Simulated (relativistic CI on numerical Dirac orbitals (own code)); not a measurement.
**Level scheme of Fm89+**

Computed by Dirac-Coulomb-Breit CI, separate exchange-only KLI orbitals for each configuration, model QED (radiative potential, 1s self-energy scaled to tabulated hydrogen-like ionisation energies), unscaled Slater integrals (own radial code, finite nucleus).

Configuration list (outside the closed core [Ne]): 3s, 3p, 3d, 4s, 4p, 4d, 4f, 5s, 5p, 5d, 5f, 5g, 6s, 6p, 6d. Levels of other configurations are missing.

The lowest level is 3s ²S1/2, with 100 % of that term; Hund's rules for 3s give ²S with J = 1/2, in agreement.

| No. | Configuration | Term | J | E (Ry) | % | Next component (%) | Lifetime (s) |
| --- | --- | --- | --- | --- | --- | --- | --- |
| 1 | 3s | ²S | 1/2 | 0.000 | 100 |  |  |
| 2 | 3p | ²P° | 1/2 | 19.388 | 100 |  | 1.18e-11 |
| 3 | 3p | ²P° | 3/2 | 141.041 | 100 |  | 2.64e-14 |
| 4 | 3d | ²D | 3/2 | 160.954 | 100 |  | 3.60e-14 |
| 5 | 3d | ²D | 5/2 | 185.635 | 100 |  | 8.80e-13 |
| 6 | 4s | ²S | 1/2 | 511.462 | 100 |  | 3.01e-15 |
| 7 | 4p | ²P° | 1/2 | 519.330 | 100 |  | 2.56e-15 |
| 8 | 4p | ²P° | 3/2 | 569.061 | 100 |  | 7.32e-15 |
| 9 | 4d | ²D | 3/2 | 576.587 | 100 |  | 2.55e-15 |
| 10 | 4d | ²D | 5/2 | 587.251 | 100 |  | 2.19e-15 |
| 11 | 4f | ²F° | 5/2 | 590.859 | 100 |  | 1.02e-15 |
| 12 | 4f | ²F° | 7/2 | 595.578 | 100 |  | 1.08e-15 |
| 13 | 5s | ²S | 1/2 | 736.355 | 100 |  | 3.91e-15 |
| 14 | 5p | ²P° | 1/2 | 740.251 | 100 |  | 3.28e-15 |
| 15 | 5p | ²P° | 3/2 | 765.146 | 100 |  | 8.32e-15 |
| 16 | 5d | ²D | 3/2 | 768.818 | 100 |  | 3.32e-15 |
| 17 | 5d | ²D | 5/2 | 774.310 | 100 |  | 3.00e-15 |
| 18 | 5f | ²F° | 5/2 | 776.117 | 100 |  | 1.93e-15 |
| 19 | 5f | ²F° | 7/2 | 778.548 | 100 |  | 2.05e-15 |
| 20 | 5g | ²G | 7/2 | 778.785 | 100 |  | 3.42e-15 |
| 21 | 5g | ²G | 9/2 | 780.214 | 100 |  | 3.50e-15 |
| 22 | 6s | ²S | 1/2 | 854.358 | 100 |  | 5.61e-15 |
| 23 | 6p | ²P° | 1/2 | 856.557 | 100 |  | 4.70e-15 |
| 24 | 6p | ²P° | 3/2 | 870.724 | 100 |  | 1.09e-14 |
| 25 | 6d | ²D | 3/2 | 872.792 | 100 |  | 4.73e-15 |
| 26 | 6d | ²D | 5/2 | 875.972 | 100 |  | 4.44e-15 |

Energies count from the lowest computed level; ° marks odd parity; lifetimes are radiative, by E1, M1, E2, M2 decay to levels of this space only.

The mean weight of the leading LS term, summed over parents, in these 26 levels is 100 %, and that of the leading jj configuration (from the same eigenvectors) 100 %.

At this charge energies of transitions that change n are usually good to better than 1 %, and those within a shell (Δn = 0) to a few per cent.

The calculation behind this took 0.88 s on one thread (processor not recorded).
